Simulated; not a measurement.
Gas-phase electronic energies from the program, PBE0-D4/def2-TZVP geometries. CCSD(T)/CBS is the MP2 limit (def2-TZVPP, def2-QZVPP) plus CCSD(T) − MP2 in def2-TZVPP, frozen cores. DFT in def2-TZVPP. B3LYP here is the variant with VWN-RPA as its local correlation; programs differ in this. Scalar relativity is left out up to krypton. One conformer a species, not always the lowest.

Reaction (ligand exchange at the Si–O bond): `C[O][Zn][O][SiH3]` + `CC(C)=N` → `CC(C)=N[SiH3]` + `C[O][Zn][OH]`

```tsv
level	ΔE (kcal/mol)
B3LYP-D4	18.0
HF/def2-TZVPP	24.6
MP2/def2-QZVPP	18.8
SCS-MP2/def2-QZVPP	20.2
```

Problem. What does CCSD(T)/CBS give? (Best estimate.)

Solution. The program gave: +19.3 kcal/mol. The listed levels differ from it by -1.3, 5.3, -0.5, 0.9 kcal/mol.

Largest T1 diagnostic among the species: 0.017.

From PBE to PBE0 (25 % exact exchange), in def2-TZVPP and without D4, ΔE moves by +1.9 kcal/mol. In def2-TZVPP, CCSD(T) changes the Hartree–Fock value by −4.6 kcal/mol (the triples alone add −0.9 kcal/mol) and MP2 by −5.4 kcal/mol.

Wall-clock times of runs on species here: CCSD(T)/def2-TZVPP single point (2 runs), 2.8 to 4.3 min each. They ran on 2 to 4 threads of Arm Neoverse V1 or Intel Xeon at 2.5 GHz. Shared hosts; development build.
